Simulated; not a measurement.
Values are calculated unless marked as measured or tabulated.
Species: Zn4+. Configuration: [Ar] 3d7 4f1 (not the ground configuration).

Code: a radial shooting solver on a logarithmic mesh with Libxc functionals. Model: non-relativistic Kohn-Sham, BLYP, spin-unpolarised, spherical densities, point nucleus.

Energy parts (hartree):
total: -1772.37264
kinetic: 1771.33018
electron-nucleus: -4165.53966
Hartree: 690.24088
exchange-correlation: -68.40404

Orbitals (lengths in bohr, moments of r in powers of bohr; <r^-3> diverges for s and p1/2):
| orbital | occ. | eigenvalue (hartree) | <r^-3> |
|---|---|---|---|
| 1s | 2 | -348.9223 | - |
| 2s | 2 | -44.86284 | - |
| 2p | 6 | -39.93072 | 756.1 |
| 3s | 2 | -7.61042 | - |
| 3p | 6 | -6.02450 | 104.4 |
| 3d | 7 | -3.30379 | 12.18 |
| 4f | 1 | -0.69259 | 0.06590 |

The highest occupied level is 4f at -18.846 eV. Virial ratio -V/T = 2.00059. Summed over all electrons, <r^2> = 22.50 bohr^2, which gives a Langevin (diamagnetic) susceptibility term of -17.8 x 10^-6 cm^3/mol. The density falls to 0.001 e/bohr^3 at r = 4.20 bohr. The electron density at the nucleus is 1.847e+04 e/bohr^3.

Time and hardware: the calculation behind this took 0.1 s on one thread (processor not recorded).
